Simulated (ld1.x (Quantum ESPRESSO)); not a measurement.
Configuration tests for radon (Rn) (TM semilocal)

```json
{
 "Element": "radon",
 "Generator": "ld1.x (Quantum ESPRESSO) 7.5",
 "Type": "norm-conserving Troullier–Martins (semilocal form)",
 "Functional": "PBE",
 "Relativity": "scalar-relativistic",
 "Frozen core": "[Xe] 4f14",
 "Valence charge": "18",
 "Reference configuration": "5d10 6s2 6p6",
 "Partial waves": "6s (bound): rc 1.50 bohr; 6p (bound): rc 2.05 bohr; 5d (bound): rc 1.75 bohr; 5f channel at 0.1 Ry: rc 2.20 bohr",
 "Local potential": "the f channel",
 "Core correction": "Bessel-smoothed model core inside 0.70 bohr"
}
```

Energies are relative to the spin-unpolarised reference configuration 5d10 6s2 6p6; without spin polarisation the order of configurations can differ from experiment.

```json
{"valence configuration": "5d10 6s2 6p5", "charge": "+1", "ΔE all-electron (eV)": "11.750", "error AE − PS (meV)": "-3.7"}
{"valence configuration": "5d10 6s2 6p4", "charge": "+2", "ΔE all-electron (eV)": "32.132", "error AE − PS (meV)": "-5.1"}
{"valence configuration": "5d10 6s2 6p3", "charge": "+3", "ΔE all-electron (eV)": "61.837", "error AE − PS (meV)": "-3.0"}
{"valence configuration": "5d10 6s2 6p5.5", "charge": "+0.5", "ΔE all-electron (eV)": "4.846", "error AE − PS (meV)": "-2.0"}
{"valence configuration": "5d10 6s1 6p6", "charge": "+1", "ΔE all-electron (eV)": "26.724", "error AE − PS (meV)": "-5.5"}
{"valence configuration": "5d10 6s2 6p2", "charge": "+4", "ΔE all-electron (eV)": "101.425", "error AE − PS (meV)": "+1.0"}
```

What are ΔE and the potential's error for 5d9 6s2 6p6?

ΔE = 53.256 eV all-electron; the error (AE − PS) is -173 meV.

Levels in the configuration 5d10 6s2 6p2:

```json
{"level": "5d", "all-electron (eV)": "-89.421", "pseudo (eV)": "-88.966"}
{"level": "6s", "all-electron (eV)": "-61.914", "pseudo (eV)": "-61.829"}
{"level": "6p", "all-electron (eV)": "-44.715", "pseudo (eV)": "-44.688"}
```

Run time: the calculation behind this needed 1.8 s on one thread (processor not recorded).
